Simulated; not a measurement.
## Cost against result

Saddle point of CH₅BF₂O, closed shell (BHOF₂ ([OH][B]([F])[F]) + CH₄ → CH₃BF₂ ([CH3][B]([F])[F]) + H₂O; bonds formed: B1–C6, O2–H5; bonds broken: B1–O2, H5–C6), PBE0-D4/def2-TZVP structure:

```
10
angstrom
B -0.3606 -0.0784 -0.7180
O 0.7683 0.9398 -0.9992
F -0.2513 -1.1781 -1.4818
F -1.5661 0.5480 -0.7141
H 0.6820 0.4830 0.1427
C 0.1042 -0.5018 0.9537
H 0.3957 1.8245 -1.0910
H 0.1618 0.2148 1.7807
H 0.9110 -1.2299 1.0284
H -0.8450 -1.0217 1.0986
```

Barriers are electronic and count from the start structure reached by relaxing down the imaginary mode.

Basis: as named in each row; cores frozen in the correlated methods. B3LYP uses VWN-RPA correlation. Extrapolation: Hartree–Fock as exp(−7.88 √X), correlation as X^−2.97.

Times are rough, for one single point on 4 threads of a shared host (Arm Neoverse V1).

The estimate by CCSD(T) at an estimated basis limit (MP2 extrapolated from triple and quadruple zeta, plus CCSD(T) − MP2 in triple zeta) is 59.06 kcal/mol.

```tsv
method	basis	time (s)	barrier (kcal/mol)	method less estimate
HF	STO-3G	under 1	95.18	36.11
PBE-D4	STO-3G	under 1	64.18	5.12
SPW92	def2-SVP	under 1	35.43	-23.63
B3LYP-D4	6-31G	under 1	57.23	-1.83
PBE-D4	def2-SVP	under 1	46.68	-12.38
PBE0-D4	def2-SVP	under 1	50.82	-8.24
SPW92	def2-TZVPP	under 1	39.19	-19.87
PBE-D4	def2-TZVPP	2	50.13	-8.93
BLYP-D4	def2-TZVPP	2	57.88	-1.18
B3LYP-D4	def2-TZVPP	2	59.91	0.85
BHLYP-D4	def2-TZVPP	2	64.46	5.40
PBE0-D4	def2-TZVPP	2	53.64	-5.42
CAM-B3LYP-D4	def2-TZVPP	2	59.18	0.12
wB97M-V	def2-SVP	3	52.89	-6.17
r2SCAN-D4	def2-TZVPP	3	53.53	-5.54
r2SCAN0-D4	def2-TZVPP	3	55.82	-3.24
B2PLYP	def2-TZVPP	4	60.35	1.28
PBE-QIDH	def2-TZVPP	4	56.30	-2.77
RPA on PBE	def2-TZVPP	4	58.88	-0.18
CCSD(T)	def2-SVP	4	61.37	2.30
wB97X-V	def2-TZVPP	6	57.24	-1.83
wB97M-V	def2-TZVPP	6	56.83	-2.24
B97M-V	def2-TZVPP	7	58.96	-0.10
MP2	def2-QZVPP	26	57.32	-1.74
CCSD(T)	def2-TZVPP	120	59.04	-0.03
```

All methods are single points on the PBE0-D4 structures.

T1 diagnostic: at most 0.012.

Labels in which every atom is bracketed show which atoms are joined, not bond orders.
